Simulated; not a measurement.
One change: `[F][GeH]1[CH2][O]1` becomes `C=[N][GeH]1[CH2][O]1`.

PBE0-D4/def2-TZVP geometries, multiplicity 1. Each molecule was computed in one conformer, which needn't be the lowest.

Scalar relativity is left out up to krypton.

```csv
property,`[F][GeH]1[CH2][O]1`
HOMO energy (PBE/def2-TZVPP) / eV,-6.39
HOMO energy (ωB97M-V/def2-TZVPP) / eV,-9.83
HOMO–LUMO gap (ωB97M-V/def2-TZVPP) / eV,10.81
HOMO–LUMO gap (PBE/def2-TZVPP) / eV,4.54
HOMO–LUMO gap (PBE0/def2-TZVPP) / eV,6.68
HOMO energy (B3LYP/def2-TZVPP) / eV,-7.43
```

Question: Give the same properties after the change, and the shifts. (Best estimate.)

Answer: Computed: 
```csv
property,`C=[N][GeH]1[CH2][O]1`,shift
HOMO energy (PBE/def2-TZVPP) / eV,-5.98,0.41
HOMO energy (ωB97M-V/def2-TZVPP) / eV,-9.33,0.50
HOMO–LUMO gap (ωB97M-V/def2-TZVPP) / eV,10.22,-0.59
HOMO–LUMO gap (PBE/def2-TZVPP) / eV,3.72,-0.82
HOMO–LUMO gap (PBE0/def2-TZVPP) / eV,5.93,-0.75
HOMO energy (B3LYP/def2-TZVPP) / eV,-6.96,0.47
```

With PBE0 the HOMO rises by 0.47 eV and the LUMO falls by 0.28 eV, so the gap narrows by about 0.75 eV. PBE moves the HOMO by 0.41 eV and ωB97M-V by 0.50 eV.

B3LYP here is the variant with VWN-RPA as its local correlation; programs differ in this.

Positive LUMOs are unbound, so they and the gaps depend on the basis.

Wall times of runs on species here (7 to 10 atoms): PBE0-D4/def2-TZVPP single point (2 runs), 2 to 3.1 s each on 2 to 4 threads; PBE0-D4/def2-TZVP vibrational analysis, 1.8 min on 2 threads. They ran on Arm Neoverse V1 or Intel Xeon Platinum 8488C. The hosts were shared with other jobs. The program was a development build.
